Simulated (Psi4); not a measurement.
Input for Psi4:
```
memory 2 GB

molecule mol {
0 2
  N     0.006696    0.124713    0.034303
  H    -0.852150   -0.390821   -0.124342
  H     0.805275   -0.482171   -0.115779
}

set basis 6-31g**
set reference uks

energy('blyp')
print_variables()
```

### Question
What does this run give for the dipole moment, <S^2>, nuclear repulsion energy, total energy, number of basis functions?

### Answer

| Quantity | Value |
|---|---|
| dipole moment | 1.85 D |
| <S^2> | 0.752 |
| nuclear repulsion energy | 7.6237 Eh |
| total energy | -1519.8429 eV |
| number of basis functions | 25 |

These values belong to the state on which the SCF converged, which isn't shown to be the lowest.
